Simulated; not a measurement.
`O[SiH2][SiH](O)F` + `C=[CH][ZnH]` → `C=C[Si@@H](O)[Si@@H](O)F` + `[ZnH2]`  (redistribution)

Isolated molecules relaxed with PBE0-D4/def2-TZVP; ΔE leaves out vibrations. CBS: MP2 limit from def2 TZ/QZ plus the TZ coupled-cluster correction, frozen cores. Functionals use def2-TZVPP. B3LYP here is the variant with VWN-RPA as its local correlation; programs differ in this. Scalar relativity is left out up to krypton. One conformer a species, not always the lowest.

`O[SiH2][SiH](O)F`:

Z-matrix (Å, degrees):
```
Si
Si 1 2.352
O 1 1.663 2 99.7
H 1 1.490 2 114.4 3 -118.9
H 1 1.492 2 113.0 3 118.0
F 2 1.602 1 108.9 3 100.6
O 2 1.635 1 105.6 3 -18.6
H 2 1.480 1 117.9 3 -138.7
H 3 0.958 1 118.7 2 -177.8
H 7 0.962 2 115.4 1 24.7
```

`C=[CH][ZnH]`:

Cartesian coordinates in Å:
```
C 1.076 0.460 -0.273
C 0.222 -0.502 0.080
Zn -1.674 -0.230 0.314
H 0.762 1.485 -0.457
H 2.142 0.276 -0.398
H 0.657 -1.490 0.237
H -3.185 0.001 0.497
```

`C=C[Si@@H](O)[Si@@H](O)F`:

```xyz
14

C    -0.057    2.601    0.151
C     0.576    1.476    0.474
Si   -0.311   -0.111    0.817
O    -1.926    0.245    0.822
Si    0.162   -1.687   -0.863
O     1.715   -2.169   -0.660
F    -0.835   -2.939   -0.690
H    -1.140    2.643    0.088
H     0.478    3.524   -0.056
H     1.664    1.482    0.527
H     0.131   -0.680    2.125
H    -2.541   -0.486    0.887
H    -0.055   -1.229   -2.264
H     2.140   -2.670   -1.359
```

`[ZnH2]`:

Cartesian coordinates in Å:
```
Zn 0.000 0.000 0.000
H -1.226 -0.317 -0.884
H 1.226 0.317 0.884
```

Question: Is it downhill or uphill in electronic energy at CCSD(T)/CBS, and by how much? (Estimate.)

Answer: the program gave: Downhill: ΔE = -3.9 kcal/mol.

Question: What do these levels give: PBE-D4, r2SCAN-D4, B3LYP-D4, ωB97M-V, PBE, B3LYP, MP2/def2-TZVPP, SCS-MP2/def2-TZVPP, CCSD/def2-TZVPP, HF/def2-QZVPP, SCS-MP2/def2-QZVPP, MP2/CBS(def2)? (Estimate.)

Answer: The calculation gave: PBE-D4 -4.8, r2SCAN-D4 -5.0, B3LYP-D4 -5.4, ωB97M-V -5.0, PBE -3.6, B3LYP -3.6, MP2/def2-TZVPP -3.1, SCS-MP2/def2-TZVPP -3.3, CCSD/def2-TZVPP -4.0, HF/def2-QZVPP -5.2, SCS-MP2/def2-QZVPP -3.4, MP2/CBS(def2) -3.3 kcal/mol.

Largest T1 diagnostic among the species: 0.016.

The D4 term adds −1.8 kcal/mol with B3LYP and −1.1 kcal/mol with PBE0; it sums over pairs of atoms, weighted by their polarisabilities, and B3LYP, whose exchange is more repulsive, gets the larger term. In def2-TZVPP, CCSD(T) changes the Hartree–Fock value by +1.5 kcal/mol (the triples alone add +0.2 kcal/mol) and MP2 by +2.1 kcal/mol.

Wall-clock times of runs on species here (3 to 14 atoms): PBE-D4/def2-TZVPP single point (4 runs), 0.85 to 4.2 s each on 2 to 4 threads, plus one NVIDIA H100 GPU for one of the runs; r2SCAN-D4/def2-TZVPP single point (4 runs), 1.4 to 5.5 s each on 2 to 4 threads, plus one NVIDIA H100 GPU for one of the runs; MP2/def2-QZVPP single point (2 runs), 4.6 to 14 s each on 2 to 4 threads, plus one NVIDIA H100 GPU for one of the runs; PBE0-D4/def2-TZVP vibrational analysis (3 runs), 9 to 89 s each on 2 to 4 threads. They ran on AMD EPYC 7R13 or Arm Neoverse V1 (where recorded). Some hosts and some GPUs were shared, and the program was a development build.
